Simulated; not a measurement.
All-electron atom: the thallium ion Tl4+ in [Xe] 4f14 5d8.75 5f0.25 (fractional occupations, a model configuration). All-electron calculation, scalar-relativistic Kohn-Sham, PW91, spin-polarised, spherical densities, point nucleus; open shells are filled with parallel spins first (spin-orbit coupling, left out, can overturn this in heavy ions). Program: a radial shooting solver on a logarithmic mesh with Libxc functionals.

Unscreened Slater integrals over Kohn-Sham orbitals (hartree). They are taken over the spin-up orbitals. Empty in this configuration: 6s.

integral       value
F0(5f,5f)    0.30683
F2(5f,5f)    0.15586
F4(5f,5f)    0.10053
F6(5f,5f)   0.073174
F0(5f,5d)    0.39019
F2(5f,5d)    0.13158
F4(5f,5d)   0.071610
G1(5f,5d)    0.11844
G3(5f,5d)   0.070892
G5(5f,5d)   0.049601
F0(5f,5p)    0.39953
F2(5f,5p)    0.10003
G2(5f,5p)   0.046457
G4(5f,5p)   0.031141
F0(5f,4f)    0.41139
F2(5f,4f)   0.035849
F4(5f,4f)   0.011639
F6(5f,4f)  0.0067250
G0(5f,4f)  0.0082451
G2(5f,4f)  0.0090298
G4(5f,4f)  0.0067148
G6(5f,4f)  0.0051328
F0(5f,6s)    0.35563
G3(5f,6s)    0.12325
F0(5d,5d)    0.69923
F2(5d,5d)    0.36877
F4(5d,5d)    0.24710
F0(5d,5p)    0.77873
F2(5d,5p)    0.39559
G1(5d,5p)    0.48206
G3(5d,5p)    0.30060
F0(5d,4f)    0.89619
F2(5d,4f)    0.21890
F4(5d,4f)    0.10308
G1(5d,4f)   0.067873
G3(5d,4f)   0.066406
G5(5d,4f)   0.053872
F0(5d,6s)    0.51086
G2(5d,6s)    0.11351
F0(5p,5p)    0.90035
F2(5p,5p)    0.48652
F0(5p,4f)     1.1096
F2(5p,4f)    0.34390
G2(5p,4f)    0.12372
G4(5p,4f)    0.10690
F0(5p,6s)    0.53417
G1(5p,6s)   0.046399
F0(4f,4f)     1.9533
F2(4f,4f)    0.97858
F4(4f,4f)    0.62508
F6(4f,4f)    0.45303
F0(4f,6s)    0.57428
G3(4f,6s)   0.019199
F0(6s,6s)    0.43885

Derived for the open shells (J is the average intra-shell exchange parameter used in DFT+U). 5d: Racah B = F2/49 - 5 F4/441 = 0.004724 hartree, C = 35 F4/441 = 0.01961 hartree, C/B = 4.15, F4/F2 = 0.670, J = (F2 + F4)/14 = 0.04399 hartree. 5f: F4/F2 = 0.645, F6/F2 = 0.469, J = (286 F2 + 195 F4 + 250 F6)/6435 = 0.01282 hartree.

The calculation behind this took 0.36 s of wall time on one thread (processor not recorded).
